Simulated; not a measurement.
Values are calculated unless marked as measured or tabulated.
Ac51+, 38 electrons, occupied as [Kr] 4d2 (the NIST ground configuration).

Code: a radial shooting solver on a logarithmic mesh with Libxc functionals. Model: scalar-relativistic Kohn-Sham, r2SCAN, spin-polarised, spherical densities, finite nucleus; open shells are filled with parallel spins first (spin-orbit coupling, left out, can overturn this in heavy ions); meta-GGA in the generalised Kohn-Sham scheme; Fermi nuclear charge, rms radius 5.6697 fm.

Energy parts (hartree):
total: -23789.8599
kinetic: 27883.2943
electron-nucleus: -55962.0981
Hartree: 4625.9433
exchange-correlation: -336.9993

Orbitals (lengths in bohr, moments of r in powers of bohr; r(90%) holds 90 % of the orbital's charge):
[
 {"orbital": "1s up", "occ.": "1", "eigenvalue (hartree)": "-4034.462", "<r^2>": "0.0002873", "<1/r>": "115.7", "r(90%)": "0.0265"},
 {"orbital": "1s down", "occ.": "1", "eigenvalue (hartree)": "-4034.462", "<r^2>": "0.0002873", "<1/r>": "115.7", "r(90%)": "0.0265"},
 {"orbital": "2s up", "occ.": "1", "eigenvalue (hartree)": "-825.9066", "<r^2>": "0.004303", "<1/r>": "27.29", "r(90%)": "0.0938"},
 {"orbital": "2s down", "occ.": "1", "eigenvalue (hartree)": "-825.7402", "<r^2>": "0.004302", "<1/r>": "27.29", "r(90%)": "0.0938"},
 {"orbital": "2p up", "occ.": "3", "eigenvalue (hartree)": "-709.5243", "<r^2>": "0.003783", "<1/r>": "23.17", "r(90%)": "0.0908"},
 {"orbital": "2p down", "occ.": "3", "eigenvalue (hartree)": "-709.3867", "<r^2>": "0.003782", "<1/r>": "23.18", "r(90%)": "0.0908"},
 {"orbital": "3s up", "occ.": "1", "eigenvalue (hartree)": "-276.4681", "<r^2>": "0.02690", "<1/r>": "10.23", "r(90%)": "0.225"},
 {"orbital": "3s down", "occ.": "1", "eigenvalue (hartree)": "-276.4213", "<r^2>": "0.02689", "<1/r>": "10.23", "r(90%)": "0.225"},
 {"orbital": "3p up", "occ.": "3", "eigenvalue (hartree)": "-243.5073", "<r^2>": "0.02826", "<1/r>": "9.064", "r(90%)": "0.233"},
 {"orbital": "3p down", "occ.": "3", "eigenvalue (hartree)": "-243.4461", "<r^2>": "0.02824", "<1/r>": "9.065", "r(90%)": "0.233"},
 {"orbital": "3d up", "occ.": "5", "eigenvalue (hartree)": "-214.2568", "<r^2>": "0.02326", "<1/r>": "8.428", "r(90%)": "0.218"},
 {"orbital": "3d down", "occ.": "5", "eigenvalue (hartree)": "-214.1330", "<r^2>": "0.02325", "<1/r>": "8.427", "r(90%)": "0.218"},
 {"orbital": "4s up", "occ.": "1", "eigenvalue (hartree)": "-128.6438", "<r^2>": "0.1073", "<1/r>": "4.893", "r(90%)": "0.437"},
 {"orbital": "4s down", "occ.": "1", "eigenvalue (hartree)": "-128.2458", "<r^2>": "0.1074", "<1/r>": "4.890", "r(90%)": "0.437"},
 {"orbital": "4p up", "occ.": "3", "eigenvalue (hartree)": "-116.4828", "<r^2>": "0.1172", "<1/r>": "4.455", "r(90%)": "0.459"},
 {"orbital": "4p down", "occ.": "3", "eigenvalue (hartree)": "-116.0916", "<r^2>": "0.1174", "<1/r>": "4.451", "r(90%)": "0.459"},
 {"orbital": "4d up", "occ.": "2", "eigenvalue (hartree)": "-104.7664", "<r^2>": "0.1165", "<1/r>": "4.158", "r(90%)": "0.464"},
 {"orbital": "4d down", "occ.": "0", "eigenvalue (hartree)": "-104.3695", "<r^2>": "0.1166", "<1/r>": "4.158", "r(90%)": "0.464"}
]

The highest occupied level is 4d up at -2850.8 eV. The density falls to 0.001 e/bohr^3 at r = 0.86 bohr.

Cost: the run behind this took 0.14 s (wall time) on one thread (processor not recorded).
